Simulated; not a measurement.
Input (PBE/def2-TZVP):

Input:
```yaml
crystal:
  periodic: [false, false, false]
  atoms:
    - {symbol: Ba, position_ang: [0.22286265, 0.11814199, 0.09208405]}
    - {symbol: F, position_ang: [-0.93947669, 1.07912345, -1.54686345]}
    - {symbol: F, position_ang: [-0.44722427, -1.81422916, 0.97389600]}
basis:
  gaussian:
    orbitals: def2-TZVP
hamiltonian:
  xc: {name: PBE}
relax: {f_tol: 0.003, max_steps: 100}
```

Output:

```
Functional definition: PBE
integrals: 0.02 GiB planned
599 factors; their error is unknown
mean field: 0.20 GiB planned
mean field evaluation 1: about -6121.5962 eV, gradient 7.2e1 eV
mean field evaluation 2: about -5766.8563 eV, gradient 3.6e2 eV
mean field evaluation 4: about -6129.5142 eV, gradient 8.2e0 eV
mean field evaluation 8: about -6129.6684 eV, gradient 1.7e-2 eV
mean field evaluation 16: about -6129.6611 eV, gradient 1.6e-5 eV
mean field -6129.66111571 eV, -225.2608911689 hartree, gradient 1.6e-5 eV, S^2 0.000000; 0 other end points of the search recorded, 0 dependent functions left out
the calculation of the forces begins
reference -6129.66119109 eV, -225.2608939389 hartree; 14, 14 occupied and 88, 88 virtual orbitals, 599 factors
relax step   1: F+E_penalty+E_count = -6129.66111571 eV  Δ(F+E_penalty+E_count) = +0.000e0 eV  max|allowed force component| = 9.720e-2 eV/Å  Δτ_max = 0.0000 Å  (29 SCF iters, accepted)
these checks for a lower state are left out or cut short: starts, cluster_reference, orbital_swaps, neighbouring_geometries, increment
integrals: 0.02 GiB planned
599 factors; their error is unknown
mean field: 0.20 GiB planned
mean field -6129.66285937 eV, -225.2609552472 hartree, gradient 1.9e-5 eV, S^2 0.000000; 0 other end points of the search recorded, 0 dependent functions left out
the calculation of the forces begins
reference -6129.66293467 eV, -225.2609580145 hartree; 14, 14 occupied and 88, 88 virtual orbitals, 599 factors
relax step   2: F+E_penalty+E_count = -6129.66285937 eV  Δ(F+E_penalty+E_count) = -1.744e-3 eV  max|allowed force component| = 6.170e-2 eV/Å  Δτ_max = 0.0254 Å  (29 SCF iters, accepted)
these checks for a lower state are left out or cut short: starts, cluster_reference, orbital_swaps, neighbouring_geometries, increment
integrals: 0.02 GiB planned
599 factors; their error is unknown
mean field: 0.20 GiB planned
mean field evaluation 32: about -6129.6631 eV, gradient 2.2e-5 eV
mean field -6129.66308306 eV, -225.2609634676 hartree, gradient 2.2e-5 eV, S^2 0.000000; 0 other end points of the search recorded, 0 dependent functions left out
the calculation of the forces begins
reference -6129.66315840 eV, -225.2609662364 hartree; 14, 14 occupied and 88, 88 virtual orbitals, 599 factors
relax step   3: F+E_penalty+E_count = -6129.66308306 eV  Δ(F+E_penalty+E_count) = -2.237e-4 eV  max|allowed force component| = 3.602e-2 eV/Å  Δτ_max = 0.0249 Å  (29 SCF iters, accepted)
these checks for a lower state are left out or cut short: starts, cluster_reference, orbital_swaps, neighbouring_geometries, increment
integrals: 0.02 GiB planned
599 factors; their error is unknown
mean field: 0.20 GiB planned
mean field -6129.66331383 eV, -225.2609719483 hartree, gradient 2.2e-5 eV, S^2 0.000000; 0 other end points of the search recorded, 0 dependent functions left out
the calculation of the forces begins
reference -6129.66338916 eV, -225.2609747165 hartree; 14, 14 occupied and 88, 88 virtual orbitals, 599 factors
relax step   4: F+E_penalty+E_count = -6129.66331383 eV  Δ(F+E_penalty+E_count) = -2.308e-4 eV  max|allowed force component| = 1.094e-3 eV/Å  Δτ_max = 0.0116 Å  (29 SCF iters, accepted)
integrals: 0.02 GiB planned
599 factors; their error is unknown
mean field: 0.20 GiB planned
mean field evaluation 64: about -6129.6633 eV, gradient 1.7e-5 eV
mean field -6129.66331383 eV, -225.2609719483 hartree, gradient 2.0e-5 eV, S^2 0.000000; 1 other end points of the search recorded, 0 dependent functions left out
the calculation of the forces begins
reference -6129.66338916 eV, -225.2609747165 hartree; 14, 14 occupied and 88, 88 virtual orbitals, 599 factors
Total energy: -6129.66338916 eV, -225.2609747165 hartree
Atom 0 at     0.242258     0.128424     0.100098 Å, force    -0.000457    -0.000242    -0.000189 eV/Å
Atom 1 at    -0.944945     1.049120    -1.529210 Å, force     0.000394    -0.000852     0.000942 eV/Å
Atom 2 at    -0.461152    -1.794508     0.948229 Å, force     0.000063     0.001095    -0.000754 eV/Å
Dipole moment:     1.142174     0.605479     0.471932 e Å
```
